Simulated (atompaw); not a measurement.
**Pseudopotential generation for Zn (Z = 30): PAW (atompaw), PBEsol, scalar-relativistic.**

* Element: zinc (Zn)
* Generator: atompaw 4.2.0.5
* Type: PAW
* Functional: PBEsol
* Relativity: scalar-relativistic
* Frozen core: [Ne] 3s2
* Valence charge: 18
* Reference configuration: 3p6 3d10 4s1.5 4p0.5
* Partial waves: 4s (bound): rc 2.20 bohr; 4s channel at -0.2 Ry: rc 2.20 bohr; 3p (bound): rc 0.80 bohr; 4p (bound): rc 2.20 bohr; 3d (bound): rc 0.90 bohr; 3d channel at -0.5 Ry: rc 0.90 bohr; 4f channel at 0.4 Ry: rc 2.20 bohr; 4f channel at 0.75 Ry: rc 2.20 bohr
* Local potential: bessel scheme, radius 2.00 bohr
* Core correction: smooth core density matched at 1.40 bohr
* Augmentation charge: besselshape compensation charge, radius 1.75 bohr; PAW radius 2.20 bohr; waves and projectors: custom rrkj gramschmidtortho

All-electron outer shells of the reference configuration (PBEsol, scalar-relativistic, ld1.x):

| shell | level (eV) | outermost node (bohr) | outermost maximum (bohr) |
| --- | --- | --- | --- |
| 2p | -1004.59 | – | 0.15 |
| 3s | -130.11 | 0.28 | 0.59 |
| 3p | -84.44 | 0.25 | 0.59 |
| 3d | -11.33 | – | 0.57 |
| 4s | -6.76 | 0.85 | 2.06 |
| 4p | -1.63 | 0.92 | 2.96 |

(1) Estimate the cutoffs (Ry, on a coarse ladder) from which the occupation-weighted sum of valence levels, in a spherical-Bessel basis at the reference potential, stays within 10 and 1 mRy of its value at 400 Ry.

(2) What does a ghost test show?

(3) Is the overlap operator S = 1 + Σ q|β⟩⟨β| positive definite (Bessel basis up to 400 Ry)?

(4) Which valence shell sets the plane-wave cutoff?

## Answers

(1) 200 Ry and over 300 Ry.

(2) No extra level below or beside the all-electron valence levels (s, p, d, f tested).

(3) Yes: its lowest eigenvalue is 0.42 (s channel).

(4) 3d: its level needs 200 Ry to come within 1 mRy, against 140 Ry for 3p.

Time and hardware: the atompaw run behind this took 8.3 s on one thread (processor not recorded).
